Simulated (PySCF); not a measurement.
## Finite-field polarisability of S²⁺ (sulfur, charge +2)

[Ne] 3s2 3p2, high-spin 3P determinant. Calculation: PySCF 2.14, in dyall-acv3z; scalar relativity by spin-free X2C-1e. Frozen: [Ne]. Energy changes in a uniform field (μhartree):

```csv
axis,F (au),HF,MP2,CCSD,CCSD(T)
x,0.0051,-100.110,-96.037,-95.639,-95.548
x,0.0102,-400.456,-384.176,-382.581,-382.216
y,0.0052,-99.190,-96.110,-95.136,-95.018
y,0.0104,-396.810,-384.497,-380.598,-380.128
```

By symmetry the remaining axis equals y.

Q: Derive α along x at CCSD(T) from the two fields.

A: With ΔE = −αF²/2 − γF⁴/24, α = −(16 ΔE(F) − ΔE(2F))/(6F²) = 7.347 bohr³.

Q: And the mean polarisability at each level?

A: The components xx, yy, zz at CCSD(T) are 7.347, 7.028, 7.028, the third axis being equal by symmetry to one of the two computed. Means: HF 7.457, MP2 7.200, CCSD 7.142, CCSD(T) 7.134 bohr³.
